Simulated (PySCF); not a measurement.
**Atomic charges against the basis set**

C3H10AlN.
Z-matrix (Å and degrees, PBE0-D3(BJ)/def2-SVP geometry), rows numbered from 1:
```
C 
C   1  1.3490
C   2  1.4708  1  127.32
Al  3  2.0236  2  108.34  1   -95.85
N   4  2.0493  3   97.20  2    46.03
H   1  1.0929  2  121.43  3   177.00
H   1  1.0969  2  121.37  3    -8.50
H   2  1.0996  1  116.86  3  -174.46
H   3  1.1033  2  112.34  1    23.94
H   3  1.1023  2  111.85  1   146.29
H   4  1.6057  3  115.22  2   -60.18
H   4  1.6052  3  116.03  2   153.86
H   5  1.0198  4  113.86  3  -141.50
H   5  1.0351  4  105.03  3   -23.57
H   5  1.0201  4  113.73  3    94.51
```

PBE0 throughout (PySCF), one geometry, spherical d and f functions. Isolated species at its PBE0-D3(BJ)/def2-SVP geometry (one conformer only). The first 7 of 11 kinds of atom are listed.

Mulliken charges (e):

```json
{"basis": "STO-3G", "functions": "39", "C1": "-0.233", "C2": "-0.089", "C3": "-0.360", "Al4": "+0.744", "N5": "-0.501", "H6": "+0.062", "H7": "+0.055"}
{"basis": "6-31G", "functions": "69", "C1": "-0.434", "C2": "-0.063", "C3": "-0.730", "Al4": "+0.658", "N5": "-0.988", "H6": "+0.153", "H7": "+0.145"}
{"basis": "pcSseg-0", "functions": "69", "C1": "-0.506", "C2": "-0.248", "C3": "-0.984", "Al4": "+0.975", "N5": "-0.944", "H6": "+0.217", "H7": "+0.206"}
{"basis": "6-31G*", "functions": "94", "C1": "-0.473", "C2": "-0.069", "C3": "-0.628", "Al4": "+0.395", "N5": "-0.998", "H6": "+0.166", "H7": "+0.157"}
{"basis": "cc-pVDZ", "functions": "124", "C1": "-0.122", "C2": "-0.104", "C3": "-0.205", "Al4": "+0.238", "N5": "-0.156", "H6": "+0.039", "H7": "+0.027"}
{"basis": "def2-SVP", "functions": "124", "C1": "-0.158", "C2": "-0.124", "C3": "-0.318", "Al4": "+0.496", "N5": "-0.248", "H6": "+0.049", "H7": "+0.037"}
{"basis": "6-311+G(2d,p)", "functions": "203", "C1": "-0.539", "C2": "+0.192", "C3": "-0.890", "Al4": "+0.741", "N5": "-0.786", "H6": "+0.124", "H7": "+0.120"}
{"basis": "aug-cc-pVDZ", "functions": "209", "C1": "+0.511", "C2": "+1.063", "C3": "+0.151", "Al4": "+0.040", "N5": "-0.296", "H6": "-0.457", "H7": "-0.507"}
{"basis": "def2-TZVP", "functions": "221", "C1": "-0.428", "C2": "-0.085", "C3": "-0.415", "Al4": "+0.262", "N5": "-0.529", "H6": "+0.135", "H7": "+0.134"}
{"basis": "IGLO-III", "functions": "284", "C1": "-0.360", "C2": "-0.052", "C3": "-0.599", "Al4": "+0.829", "N5": "-0.692", "H6": "+0.119", "H7": "+0.096"}
{"basis": "cc-pVTZ", "functions": "294", "C1": "-0.388", "C2": "-0.073", "C3": "-0.290", "Al4": "+0.146", "N5": "-0.129", "H6": "+0.126", "H7": "+0.105"}
{"basis": "pcSseg-2", "functions": "327", "C1": "-0.247", "C2": "-0.084", "C3": "-0.352", "Al4": "+0.704", "N5": "-0.324", "H6": "+0.074", "H7": "+0.056"}
```

IAO charges (e):

```
        basis  functions      C1      C2      C3     Al4      N5      H6      H7
       STO-3G         39  -0.354  -0.124  -0.597  +0.898  -0.532  +0.120  +0.112
        6-31G         69  -0.414  -0.091  -0.601  +0.536  -0.631  +0.145  +0.133
     pcSseg-0         69  -0.399  -0.096  -0.614  +0.568  -0.605  +0.140  +0.127
       6-31G*         94  -0.404  -0.084  -0.600  +0.596  -0.623  +0.140  +0.127
      cc-pVDZ        124  -0.408  -0.086  -0.601  +0.592  -0.617  +0.141  +0.128
     def2-SVP        124  -0.400  -0.083  -0.600  +0.616  -0.608  +0.137  +0.124
6-311+G(2d,p)        203  -0.422  -0.089  -0.619  +0.626  -0.642  +0.147  +0.133
  aug-cc-pVDZ        209  -0.421  -0.089  -0.610  +0.602  -0.635  +0.147  +0.133
    def2-TZVP        221  -0.422  -0.088  -0.620  +0.631  -0.642  +0.147  +0.132
     IGLO-III        284  -0.423  -0.089  -0.621  +0.634  -0.644  +0.148  +0.133
      cc-pVTZ        294  -0.421  -0.088  -0.618  +0.622  -0.641  +0.147  +0.133
     pcSseg-2        327  -0.422  -0.088  -0.620  +0.632  -0.643  +0.147  +0.133
```

Hirshfeld charges (e):

```json
{"basis": "STO-3G", "functions": "39", "C1": "-0.127", "C2": "-0.024", "C3": "-0.170", "Al4": "+0.442", "N5": "-0.098", "H6": "+0.013", "H7": "+0.010"}
{"basis": "6-31G", "functions": "69", "C1": "-0.140", "C2": "-0.017", "C3": "-0.202", "Al4": "+0.298", "N5": "-0.147", "H6": "+0.035", "H7": "+0.031"}
{"basis": "pcSseg-0", "functions": "69", "C1": "-0.135", "C2": "-0.015", "C3": "-0.202", "Al4": "+0.324", "N5": "-0.142", "H6": "+0.033", "H7": "+0.029"}
{"basis": "6-31G*", "functions": "94", "C1": "-0.140", "C2": "-0.019", "C3": "-0.202", "Al4": "+0.286", "N5": "-0.144", "H6": "+0.035", "H7": "+0.031"}
{"basis": "cc-pVDZ", "functions": "124", "C1": "-0.141", "C2": "-0.023", "C3": "-0.208", "Al4": "+0.325", "N5": "-0.155", "H6": "+0.034", "H7": "+0.030"}
{"basis": "def2-SVP", "functions": "124", "C1": "-0.143", "C2": "-0.022", "C3": "-0.211", "Al4": "+0.327", "N5": "-0.155", "H6": "+0.034", "H7": "+0.030"}
{"basis": "6-311+G(2d,p)", "functions": "203", "C1": "-0.143", "C2": "-0.036", "C3": "-0.217", "Al4": "+0.352", "N5": "-0.173", "H6": "+0.035", "H7": "+0.035"}
{"basis": "aug-cc-pVDZ", "functions": "209", "C1": "-0.146", "C2": "-0.035", "C3": "-0.222", "Al4": "+0.356", "N5": "-0.182", "H6": "+0.037", "H7": "+0.036"}
{"basis": "def2-TZVP", "functions": "221", "C1": "-0.145", "C2": "-0.032", "C3": "-0.217", "Al4": "+0.340", "N5": "-0.173", "H6": "+0.035", "H7": "+0.034"}
{"basis": "IGLO-III", "functions": "284", "C1": "-0.147", "C2": "-0.033", "C3": "-0.219", "Al4": "+0.345", "N5": "-0.179", "H6": "+0.036", "H7": "+0.035"}
{"basis": "cc-pVTZ", "functions": "294", "C1": "-0.145", "C2": "-0.029", "C3": "-0.216", "Al4": "+0.339", "N5": "-0.174", "H6": "+0.035", "H7": "+0.034"}
{"basis": "pcSseg-2", "functions": "327", "C1": "-0.146", "C2": "-0.032", "C3": "-0.222", "Al4": "+0.354", "N5": "-0.182", "H6": "+0.036", "H7": "+0.035"}
```

ESP-fitted charges (e):

```
        basis  functions      C1      C2      C3     Al4      N5      H6      H7
       STO-3G         39  -0.457  +0.090  -0.430  +0.564  -0.548  +0.119  +0.131
        6-31G         69  -0.655  +0.162  -0.574  +0.673  -0.757  +0.194  +0.215
     pcSseg-0         69  -0.711  +0.244  -0.785  +0.893  -0.766  +0.204  +0.234
       6-31G*         94  -0.657  +0.161  -0.534  +0.597  -0.703  +0.195  +0.216
      cc-pVDZ        124  -0.638  +0.141  -0.465  +0.601  -0.607  +0.186  +0.206
     def2-SVP        124  -0.634  +0.161  -0.515  +0.666  -0.610  +0.182  +0.205
6-311+G(2d,p)        203  -0.724  +0.181  -0.510  +0.698  -0.657  +0.208  +0.241
  aug-cc-pVDZ        209  -0.697  +0.182  -0.497  +0.706  -0.660  +0.198  +0.230
    def2-TZVP        221  -0.723  +0.183  -0.502  +0.702  -0.671  +0.207  +0.238
     IGLO-III        284  -0.705  +0.177  -0.501  +0.705  -0.647  +0.203  +0.233
      cc-pVTZ        294  -0.687  +0.165  -0.481  +0.684  -0.652  +0.199  +0.226
     pcSseg-2        327  -0.716  +0.187  -0.510  +0.711  -0.634  +0.205  +0.235
```

Q: Which scheme is steadiest as the basis changes?

A: Largest range over the bases for any column: Hirshfeld 0.16 e, ESP-fitted 0.36 e, IAO 0.36 e, Mulliken 1.31 e. Hirshfeld charges move least and Mulliken charges most, counted in e. Without the minimal STO-3G basis the ranges are Hirshfeld 0.07, ESP-fitted 0.32, IAO 0.10, Mulliken 1.31 e.

Q: How much do the charges still move between the two largest bases, cc-pVTZ and pcSseg-2?

A: At most, over all atoms: Mulliken 0.558 e, IAO 0.010 e, Hirshfeld 0.015 e, ESP-fitted 0.029 e.

Q: What do the same runs give for the total energy, the frontier levels and the dipole moment?

A: 
| basis | energy (Eh) | HOMO (eV) | LUMO (eV) | μ (D) |
| --- | --- | --- | --- | --- |
| STO-3G | -412.1352 | -3.68 | 4.24 | 4.53 |
| 6-31G | -417.1151 | -6.14 | 0.55 | 4.32 |
| pcSseg-0 | -416.5318 | -6.46 | 0.38 | 4.59 |
| 6-31G* | -417.1636 | -6.10 | 0.59 | 4.18 |
| cc-pVDZ | -417.1943 | -6.25 | 0.41 | 4.07 |
| def2-SVP | -416.9890 | -6.31 | 0.34 | 4.17 |
| 6-311+G(2d,p) | -417.2499 | -6.37 | -0.50 | 3.92 |
| aug-cc-pVDZ | -417.2084 | -6.36 | -0.68 | 3.87 |
| def2-TZVP | -417.2640 | -6.35 | -0.01 | 3.95 |
| IGLO-III | -417.2720 | -6.36 | -0.18 | 3.91 |
| cc-pVTZ | -417.2640 | -6.34 | 0.08 | 3.95 |
| pcSseg-2 | -417.2727 | -6.38 | -0.30 | 3.95 |

The dipole is fixed by the density alone, so its range of 0.72 D shows that the density itself changes with the basis, not only its division among atoms.

Cost: 12 timed runs behind this (inputs of 15 atoms) took 5.7 to 52 s of wall time each (median 17 s), on one thread of Arm Neoverse N1 or Arm Neoverse V1. Among them: PBE0/pcSseg-0 NMR shielding, 5.7 s; PBE0/6-31G* NMR shielding, 8.1 s; PBE0/cc-pVDZ NMR shielding, 11 s; PBE0/aug-cc-pVDZ NMR shielding, 25 s; PBE0/IGLO-III NMR shielding, 36 s; PBE0/pcSseg-2 NMR shielding, 52 s. This isn't a like-for-like benchmark. The hosts were shared with other jobs, which can slow a run.
